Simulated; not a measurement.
The input (input.yaml):

```yaml
crystal:
  periodic: [false, false, false]
  atoms:
    - { symbol: C, position_ang: [0.626031, -2.321662, -0.777479] }
    - { symbol: Si, position_ang: [0.581378, -0.551122, -0.155369] }
    - { symbol: C, position_ang: [1.149441, 0.665734, -1.471064] }
    - { symbol: S, position_ang: [-1.451393, -0.177822, 0.45968] }
    - { symbol: C, position_ang: [-1.253247, 1.465234, 1.245636] }
    - { symbol: S, position_ang: [-2.70741, 1.95152, 2.211697] }
    - { symbol: H, position_ang: [-0.044376, -2.455107, -1.633361] }
    - { symbol: H, position_ang: [0.324696, -3.025471, 0.004457] }
    - { symbol: H, position_ang: [1.639796, -2.584667, -1.100759] }
    - { symbol: H, position_ang: [1.450726, -0.390364, 1.051458] }
    - { symbol: H, position_ang: [0.528416, 0.585341, -2.369694] }
    - { symbol: H, position_ang: [2.189321, 0.462597, -1.75472] }
    - { symbol: H, position_ang: [1.100193, 1.701383, -1.117679] }
    - { symbol: H, position_ang: [-1.147444, 2.241603, 0.483447] }
    - { symbol: H, position_ang: [-0.360792, 1.476736, 1.877061] }
    - { symbol: H, position_ang: [-2.648337, 0.933369, 3.090889] }
basis:
  gaussian: { orbitals: "6-31G*" }
hamiltonian:
  xc: pbe0
md:
  timestep: 0.25
  n_steps: 300
  ensemble: nve
  temperature: 300.0
  initial_velocities: maxwell_boltzmann
  seed: 134372
scf:
  lower_state_search: "off"
```

Command:

```bash
$ dft run input.yaml --threads 2 --pin off --max-ram 3072MiB --backend cpu --events-out ev --progress --plain --runs-dir out
```

Hardware: 2 threads of Arm Neoverse N1, with other jobs on the host.

Question: Roughly how long does this run take, and how much memory?

Answer: 30 min, with a peak of 0.28 GiB, for 301 ionic steps.
